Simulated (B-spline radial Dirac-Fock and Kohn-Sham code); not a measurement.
Cf²⁺: non-radiative channels of the 4p3/2 vacancy

System: californium as Cf²⁺, [Rn] 5f10, inside a Watson sphere of charge -2 and radius 2 Å (a model of the Madelung potential; inside it an electron's potential energy is raised by 14.4 eV).

Model: a relativistic independent-particle model: LDA orbitals of the hole state, radiative multipoles to third order, Auger rates from the Coulomb interaction with a continuum orbital, Dirac-Fock energies. Program: a radial atomic solver. Kinetic energies are configuration averages from the vacuum level; the two-hole energies are estimated from single-hole states.

```csv
transition,kinetic energy (eV),width (meV),share (%)
N3-N4O3,14.20,491,5.2
N3-N5O3,74.23,1420,15.0
N3-N4O4,134.2,202,2.1
N3-N4O5,146.5,297,3.1
N3-N5O4,193.4,1280,13.6
N3-N5O5,206.8,1530,16.2
N3-N4P3,262.2,62.6,0.7
N3-N5P1,281.0,237,2.5
N3-N6O1,307.0,107,1.1
N3-N5P2,307.3,214,2.3
N3-N5P3,322.0,186,2.0
N3-N7O1,322.9,251,2.6
N3-N5O6,335.4,132,1.4
N3-N5O7,337.3,165,1.7
N3-N7O2,402.6,187,2.0
N3-N6O3,472.0,541,5.7
N3-N7O3,487.9,656,6.9
N3-N6O5,604.4,80.3,0.8
N3-N7O5,620.4,111,1.2
N3-N7P3,735.9,63.6,0.7
N3-O3O3,753.7,75.1,0.8
N3-O3O4,872.5,92.8,1.0
N3-O3O5,886.6,123,1.3
N3-O3O7,1014.5,62.0,0.7
```

Coster-Kronig rates are the weakest part of this model and often come out 1.5 to 2.5 times too large. The listed channels hold 90 % of the non-radiative rate. Summed by principal shells, of 9.48 eV in all: NNO 81.9 %, NNP 10.2 %, NOO 6.3 %, NOP 0.9 %, NNN 0.7 %.

Values without a named source are computed, but for edge energies of neutral atoms, which are taken from tables.
